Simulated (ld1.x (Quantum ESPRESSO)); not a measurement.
Configuration tests for berkelium (ultrasoft)

* Element: berkelium (Bk)
* Generator: ld1.x (Quantum ESPRESSO) 7.5
* Type: ultrasoft
* Functional: LDA (PZ)
* Relativity: scalar-relativistic
* Frozen core: [Xe] 4f14 5d10
* Valence charge: 19
* Reference configuration: 5f9 6s2 6p6 6d0 7s1.5 7p0 (charge +0.5)
* Partial waves: 6s (bound): rcut 1.70, rcutus 2.10 bohr; 7s (bound): rcut 1.70, rcutus 2.10 bohr; 6p (bound): rcut 2.30, rcutus 2.75 bohr; 7p (bound, empty): rcut 2.30, rcutus 2.75 bohr; 6d (bound, empty): rcut 2.25, rcutus 2.55 bohr; 6d channel at 4.75 Ry: rcut 2.25, rcutus 2.55 bohr; 5f (bound): rcut 1.00, rcutus 1.20 bohr; 5f channel at 1 Ry: rcut 1.00, rcutus 1.20 bohr
* Local potential: all-electron potential smoothed inside 2.25 bohr (lloc = -1)
* Core correction: Bessel-smoothed model core inside 0.95 bohr
* Augmentation charge: built from norm-conserving waves at rcut, not smoothed further

Energies are relative to the spin-unpolarised reference configuration 5f9 6s2 6p6 6d0 7s1.5 7p0; without spin polarisation the order of configurations can differ from experiment. Spin-polarised rows fill each open shell by Hund’s rule, majority spin first.

Its overlap operator is not positive definite in a basis up to 400 Ry (lowest eigenvalue p -0.07), so the file is unfit for use: the generalised eigenproblem breaks down once the basis is large enough, and its test numbers describe a broken file.

| valence configuration | charge | ΔE all-electron (eV) | error AE − PS (meV) |
| --- | --- | --- | --- |
| 5f9 6s2 6p6 6d0 7s2 7p0 | 0 | -2.717 | -291 |
| 5f9 6s2 6p6 6d0 7s1 7p0 | +1 | 4.072 | +430 |
| 5f9 6s2 6p6 6d0 7s0 7p0 | +2 | 16.515 | +1788 |
| 5f10 6s2 6p6 6d0 7s0 7p0 | +1 | 4.849 | +1736 |
| 5f8 6s2 6p6 6d0 7s2 7p0 | +1 | 6.787 | -1649 |
| 5f9 6s2 6p6 6d0.5 7s1.5 7p0 | 0 | -1.182 | +281 |
| 5f8 6s2 6p6 6d1 7s2 7p0 | 0 | 1.445 | -753 |
| 5f9 6s2 6p6 6d0 7s1.5 7p0 (spin-polarised) | +0.5 | -3.163 | +19 |
| 5f9 6s2 6p6 6d0 7s2 7p0 (spin-polarised) | 0 | -5.772 | -241 |

These tests converged, but a pseudo level misses the all-electron one widely, so the file describes the atom poorly there or has found another state: 5f9 6s2 6p6 6d0 7s2 7p0: 5f by 1.2 eV (a node warning on the way).

A Bessel basis up to 400 Ry misses an occupied level by 1.07 Ry, so cutoffs and ghosts were not judged.  The potential misses its own reference levels by up to 0.9 eV.

The calculation behind this took 4.6 s on one thread (processor not recorded).
